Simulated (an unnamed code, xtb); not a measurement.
Ranking isomers of C4H6N2OS2

5 gas-phase structures of C4H6N2OS2, from a drawn sample of its isomers (lower ones may exist). Each was relaxed with GFN2-xTB; where two conformers were screened, the lower at r2SCAN-D4/def2-SVP is listed:

A. `CSc1nc(CS)no1`, a singlet
B. `C[S@](=O)Cc1cnsn1`, a singlet
C. `SCCSc1ncon1`, a singlet
D. `CC[S@](=O)c1ncns1`, a singlet
E. `SCCOc1ncsn1`, a singlet

Problem. Estimate their order in r2SCAN-D4/def2-SVP energy at these geometries, lowest first.

Solution. Calculated order at r2SCAN-D4/def2-SVP: E (0.0), A (14.6), C (20.3), D (29.7), B (32.3) kcal/mol.

Energies above the lowest of each column, in kcal/mol; the last columns are at B3LYP/def2-SVP geometries and were run for some of them only (a dash: not run or not comparable):

```
structure  GFN2-xTB  HF/STO-3G  r2SCAN-D4/def2-SVP  B3LYP/def2-SVP
        E       0.0       12.2                 0.0             0.0
        A      21.9        0.0                14.6            14.3
        C      28.1        9.2                20.3               –
        D      20.0      118.7                29.7               –
        B      18.5      124.0                32.3               –
```

B3LYP/def2-SVP puts E lowest of those it was run on; HF/STO-3G picks A. Some further structures that were screened fall inside this span and aren't listed. Flexible structures stand in one conformer each, not always the lowest. Frequencies (GFN2-xTB) were run for E alone.

Over these structures GFN2-xTB departs from r2SCAN-D4/def2-SVP by 8.0 kcal/mol on average once a common shift is removed. The r2SCAN-D4/def2-SVP energy: about 3.3 s on a shared host (unnamed code).

Hardware used for the timed runs behind this: 4 threads of Arm Neoverse V1. The machines were shared, and the unnamed code was a development build.
